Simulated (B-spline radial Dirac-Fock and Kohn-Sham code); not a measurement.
## Compton profile of Np⁴⁹⁺

System: neptunium as Np⁴⁹⁺ in the configuration [Kr] 4d8.

The run's input, task.json:

```json
{"items": [{
  "Z": 93,
  "q": 49,
  "cfg": [[1, 0, 2], [2, 0, 2], [2, 1, 6], [3, 0, 2], [3, 1, 6], [3, 2, 10], [4, 0, 2], [4, 1, 6], [4, 2, 8]],
  "A": 237,
  "rrms": 5.7436,
  "do": ["scatter"],
  "s": [0.0, 0.05, 0.1, 0.15, 0.2, 0.25, 0.3, 0.35, 0.4, 0.45, 0.5, 0.6, 0.7, 0.8, 0.9, 1.0, 1.1, 1.2, 1.4, 1.6, 1.8, 2.0, 2.5, 3.0, 3.5, 4.0, 5.0, 6.0],
  "pz": [0, 0.1, 0.2, 0.3, 0.4, 0.5, 0.6, 0.8, 1.0, 1.2, 1.4, 1.6, 1.8, 2.0, 2.5, 3.0, 4.0, 5.0, 7.0, 10.0, 15.0, 20.0, 30.0, 40.0, 60.0, 100.0],
  "hv_scatter": [1000, 2000, 10000, 17479.3, 30000, 50000, 200000, 500000]
}]}
```

Command: `python xray_run.py task.json out`

The computed values come from a radial finite-basis atomic code: the impulse approximation on configuration-average Dirac-Fock orbitals. pz is in atomic units of momentum; subshell profiles are per electron, for a selection of subshells; open shells are spread over both j values by their weights.

```
 pz   J total   J 2p3/2   J 3p3/2   J 4p3/2   J 4d5/2
  3     1.600    0.0150    0.0365    0.0637    0.0507
  4     1.499    0.0150    0.0360    0.0562    0.0497
  5     1.374    0.0150    0.0351    0.0456    0.0472
  7     1.093    0.0149    0.0319    0.0234    0.0367
 10    0.7398    0.0147    0.0237   0.00778    0.0163
 15    0.4416    0.0137   0.00977   0.00607   0.00337
 20    0.2848    0.0120   0.00317   0.00254   0.00291
 30    0.1244   0.00757   0.00165  0.000482   0.00128
 40   0.06093   0.00407   0.00130  0.000426  0.000342
 60   0.02016   0.00101  0.000374  0.000133  2.62e-05
100  0.004795  8.07e-05  2.82e-05  9.87e-06    < 1e-6
```

Q: What is the peak value J(0), and which subshell contributes most to it?

A: J(0) = 1.727. The 4p3/2 subshell gives the largest part, 16 %.

Mean momentum ⟨p⟩ by subshell (a.u.): 1s1/2 114, 2s1/2 40.4, 2p1/2 52.3, 2p3/2 41.9, 3s1/2 20.2, 3p1/2 24.0, 3p3/2 21.0, 3d3/2 25.1, 3d5/2 24.1, 4s1/2 12.0, 4p1/2 13.4, 4p3/2 12.3, 4d3/2 13.9, 4d5/2 13.6.
